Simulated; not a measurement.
The gradient vanishes at this geometry of H10Si5.

```xyz
15

Si     2.2143    -0.9425     2.0057
Si    -1.8431    -1.4541    -0.2377
Si    -0.8135     2.1891     0.3374
Si    -0.3241     0.2237    -0.8367
Si     1.8504    -0.4731    -0.3158
H      3.6558    -1.2929     1.6452
H     -1.6011    -2.6884    -1.0339
H     -1.6751    -1.7891     1.2035
H     -3.2475    -1.0151    -0.4585
H     -2.2216     2.6150     0.1146
H     -0.6148     1.9628     1.7958
H      0.0894     3.2930    -0.0897
H     -0.4686     0.4953    -2.2984
H      2.8234     0.5837    -0.7350
H      2.1759    -1.7075    -1.0966
```
Charge 0, spin multiplicity 1.

**Question.** Minimum or saddle, according to PBE0/def2-TZVP, restricted?

**Answer.** First-order saddle, 150i cm⁻¹. Harmonic wavenumbers (cm⁻¹): 150i, 30, 48, 70, 85, 86, 91, 149, 272, 332, 381, 421, 450, 454, 483, 488, 564, 593, 624, 687, 698, 710, 861, 873, 894, 936, 937, 939, 941, 2041, 2160, 2172, 2182, 2207, 2210, 2217, 2219, 2221, 2224. The lowest imaginary mode moves mainly H6, H15, H14. Stepping along it and relaxing lowers the energy by 0.46 eV: it rearranges (formed Si1–Si4), and the point group is then C1 (minimum). Another start of this set ends 1.96 eV lower than the final point ([SiH2]1[SiH2][SiH2][SiH2][SiH2]1; C1).
